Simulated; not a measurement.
All-electron atom: Bk2+ in [Rn] 5f9. Calculated with a radial shooting solver on a logarithmic mesh with Libxc functionals: scalar-relativistic Kohn-Sham, PBEsol, spin-unpolarised, spherical densities, finite nucleus; Fermi nuclear charge, rms radius 5.82 fm (estimated from 0.836 A^(1/3) + 0.57 fm); hard spherical wall at 20 bohr.

Local quantities along the radius. ELF = 1/(1 + alpha^2) is the electron localisation function; alpha = (tau - tau_W)/tau_unif compares the Pauli kinetic energy density with that of the uniform gas. tau is taken from the large components.

```
   r/bohr * ELF (the largest magnitude, 1, reaches the edge; | marks zero)
0.0009758 |                                                      *
 0.001333 |                                                      *
 0.001821 |                                                      *
 0.002508 |                                                      *
 0.003426 |                                                      *
 0.004718 |                                                      *
 0.006446 |                                                    *
 0.008806 |                                               *
  0.01213 |                               *
  0.01657 |                  *
  0.02263 |                       *
  0.03117 |                                     *
  0.04258 |                                       *
  0.05818 |                        *
  0.08012 |                      *
   0.1095 |                                     *
   0.1507 |                           *
   0.2059 |                   *
   0.2813 |                                      *
   0.3874 |                          *
   0.5293 |                   *
   0.7231 |                                  *
   0.9957 |                       *
     1.36 |                          *
    1.858 |                           *
    2.559 |          *
    3.496 |*
    4.815 *
    6.578 *
```

On this mesh the ELF has minima near r = 0.017, 0.068, 0.18, 0.45, 1.2 bohr, which separate the shells, and maxima near 0.036 (0.74), 0.11 (0.69), 0.28 (0.71), 0.72 (0.63), 1.6 (0.54).

Timing: the calculation behind this took 0.17 s on one thread of Arm Neoverse V2. The host was shared with other jobs.
